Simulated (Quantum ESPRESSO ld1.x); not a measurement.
ld1.x (Quantum ESPRESSO 7.5) input

```
 &input
    atom='Po',
    iswitch=1,
    rel=2,
    dft='PBE',
    config='[Xe] 4f14 5d10 6s1 6p3',
    rel_dist='energy',
    verbosity='high',
    lsmall=.true.,
    prefix='ld1',
    max_out_wfc=37,
    file_charge='ld1.rho',
 /
```

Command: `OMP_NUM_THREADS=1 ld1.x < ld1.in > ld1.out`

It prints (banner and zero overlaps left out):

```
     Program LD1 v.7.5 starts

     --------------------------- All-electron run ----------------------------

     dirac relativistic calculation

     atomic number is 84.00
     dft =PBE   lsd =0 sic =0 latt =0  beta=0.20 tr2=1.0E-14
     Exchange-correlation= PBE
                           (   1   4   3   4   0   0   0)
     mesh =2131 r(mesh) = 100.40211 a.u. xmin = -8.00 dx = 0.00800
     1 Ry =  13.60569312 eV, c = 137.03599908

     n l j   nl                  e(Ry)          e(Ha)          e(eV)
     Spin orbit split results
     1 0 0.5 1S 1( 2.00)   -6845.214531979   -3422.607265989 -93133.8882832
     2 0 0.5 2S 1( 2.00)   -1235.416126041    -617.708063021 -16808.6926901
     2 1 0.5 2P 1( 2.00)   -1187.350194933    -593.675097467 -16154.7223818
     2 1 1.5 2P 1( 4.00)   -1006.760830411    -503.380415205 -13697.6789068
     3 0 0.5 3S 1( 2.00)    -300.861384015    -150.430692008  -4093.4276635
     3 1 0.5 3P 1( 2.00)    -279.167208425    -139.583604213  -3798.2633678
     3 1 1.5 3P 1( 4.00)    -238.592008628    -119.296004314  -3246.2096510
     4 0 0.5 4S 1( 2.00)     -71.055527856     -35.527763928   -966.7597067
     4 1 0.5 4P 1( 2.00)     -61.586577416     -30.793288708   -837.9280728
     4 1 1.5 4P 1( 4.00)     -51.520331372     -25.760165686   -700.9698182
     3 2 1.5 3D 1( 4.00)    -203.262157827    -101.631078913  -2765.5225429
     3 2 2.5 3D 1( 6.00)    -194.697275694     -97.348637847  -2648.9913850
     5 0 0.5 5S 1( 2.00)     -14.007556018      -7.003778009   -190.5825086
     5 1 0.5 5P 1( 2.00)     -10.676958507      -5.338479253   -145.2674209
     5 1 1.5 5P 1( 4.00)      -8.680767422      -4.340383711   -118.1078576
     4 2 1.5 4D 1( 4.00)     -36.175977313     -18.087988657   -492.1992457
     4 2 2.5 4D 1( 6.00)     -34.298311016     -17.149155508   -466.6522943
     4 3 2.5 4F 1( 6.00)     -14.344166892      -7.172083446   -195.1623328
     4 3 3.5 4F 1( 8.00)     -13.904803016      -6.952401508   -189.1844828
     5 2 1.5 5D 1( 4.00)      -3.986970479      -1.993485239    -54.2454968
     5 2 2.5 5D 1( 6.00)      -3.731241178      -1.865620589    -50.7661224
     6 0 0.5 6S 1( 1.00)      -2.527635959      -1.263817980    -34.3902392
     6 1 0.5 6P 1( 2.00)      -1.759240901      -0.879620451    -23.9356918
     6 1 1.5 6P 1( 1.00)      -1.518293970      -0.759146985    -20.6574418
     Averaged results
     1 0     1S 1( 2.00)   -6845.214531979   -3422.607265989 -93133.8882832
     2 0     2S 1( 2.00)   -1235.416126041    -617.708063021 -16808.6926901
     2 1     2P 1( 6.00)   -1066.957285252    -533.478642626 -14516.6933985
     3 0     3S 1( 2.00)    -300.861384015    -150.430692008  -4093.4276635
     3 1     3P 1( 6.00)    -252.117075227    -126.058537613  -3430.2275566
     4 0     4S 1( 2.00)     -71.055527856     -35.527763928   -966.7597067
     4 1     4P 1( 6.00)     -54.875746720     -27.437873360   -746.6225698
     3 2     3D 1(10.00)    -198.123228547     -99.061614274  -2695.6038482
     5 0     5S 1( 2.00)     -14.007556018      -7.003778009   -190.5825086
     5 1     5P 1( 6.00)      -9.346164450      -4.673082225   -127.1610454
     4 2     4D 1(10.00)     -35.049377535     -17.524688767   -476.8710749
     4 3     4F 1(14.00)     -14.093101820      -7.046550910   -191.7464185
     5 2     5D 1(10.00)      -3.833532898      -1.916766449    -52.1578722
     6 0     6S 1( 1.00)      -2.527635959      -1.263817980    -34.3902392
     6 1     6P 1( 3.00)      -1.598609614      -0.799304807    -21.7501918

     final scf error:  1.9E-15 reached in  28 iterations

     Etot =  -44492.865593 Ry,  -22246.432797 Ha, -605356.275425 eV

     Ekin =   52299.194193 Ry,   26149.597096 Ha,  711566.786769 eV
     Encl = -112915.207794 Ry,  -56457.603897 Ha,-1536289.666165 eV
     Eh   =   16936.185994 Ry,    8468.092997 Ha,  230428.549310 eV
     Exc  =    -813.037986 Ry,    -406.518993 Ha,  -11061.945339 eV
```

Run on one thread of a shared host, so times are rough (Intel(R) Xeon(R) Processor @ 2.60GHz): 0.73 s of CPU time, 0.81 s wall, 28 iterations on 2131 mesh points.
